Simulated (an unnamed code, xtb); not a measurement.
## Relative energy of two isomers of C4H3ClF2O

Structure a is `C/C(F)=C(\F)C(=O)Cl`, a singlet and structure b is `F[C@@H]1C=C(Cl)[C@H](F)O1`, a singlet. Both are isolated molecules in the gas phase, relaxed with B3LYP/def2-SVP; each stands in its lowest conformer found.

Runs give these differences E(b) − E(a): GFN2-xTB −9.1 kcal/mol; HF/STO-3G −15.3 kcal/mol (at GFN2-xTB geometries); r2SCAN-D4/def2-SVP +5.0 kcal/mol (at GFN2-xTB geometries).

Task: Estimate which is lower in electronic energy at CCSD(T)/def2-SVP + ΔMP2/def2-TZVPP, and by roughly how much.

Result: Not settled: CCSD(T)/def2-SVP + ΔMP2/def2-TZVPP gives E(b) − E(a) = −5.3 kcal/mol, but this leans on the basis-set step: CCSD(T) alone gives +0.1 kcal/mol.

How the difference moves with the method:

```tsv
level	geometry	E(b) − E(a) (kcal/mol)	departure from the last row (kcal/mol)	job, with rough time for the two
GFN2-xTB	GFN2-xTB	−9.1	−3.9	optimisation
HF/STO-3G	GFN2-xTB	−15.3	−10.0	single point, 0.41 s
r2SCAN-D4/def2-SVP	GFN2-xTB	+5.0	+10.3	single point, 3.8 s
B3LYP/def2-SVP	B3LYP/def2-SVP	+4.8	+10.1	optimisation, 27 s
HF/def2-SVP	B3LYP/def2-SVP	−5.7	−0.5	part of the CCSD(T) run
MP2/def2-SVP	B3LYP/def2-SVP	+0.7	+6.0	part of the CCSD(T) run
CCSD(T)/def2-SVP	B3LYP/def2-SVP	+0.1	+5.4	single point
CCSD(T)/def2-SVP + ΔMP2/def2-TZVPP	B3LYP/def2-SVP	−5.3		single point, 73 s
```

As drawn, b has 2 C–O in place of 1 C=O. Structure a has no ring, b a 5-membered ring.

r2SCAN-D4/def2-SVP, B3LYP/def2-SVP, MP2/def2-SVP put the two in the other order. CCSD(T)/def2-SVP finds them nearly level. The largest departure from CCSD(T)/def2-SVP + ΔMP2/def2-TZVPP is that of r2SCAN-D4/def2-SVP, 10.3 kcal/mol. The last row adds to CCSD(T) the change of the MP2 difference between the two basis sets, here −5.4 kcal/mol, a large step that makes the value less sure.

With thermal terms from frequencies at re-optimised GFN2-xTB minima (ideal gas, soft modes damped towards free rotors, one conformer each, 298.15 K, 1 atm): on the last row, ΔE + ΔZPE = −3.9, ΔH = −4.9, ΔG = −2.7 kcal/mol.

The correlated steps freeze 12 core orbitals. Mirror images aren't counted in ΔG. Run with the unnamed code, xtb 6.7.1; the last row on 4 threads of Arm Neoverse V1 on a shared host.
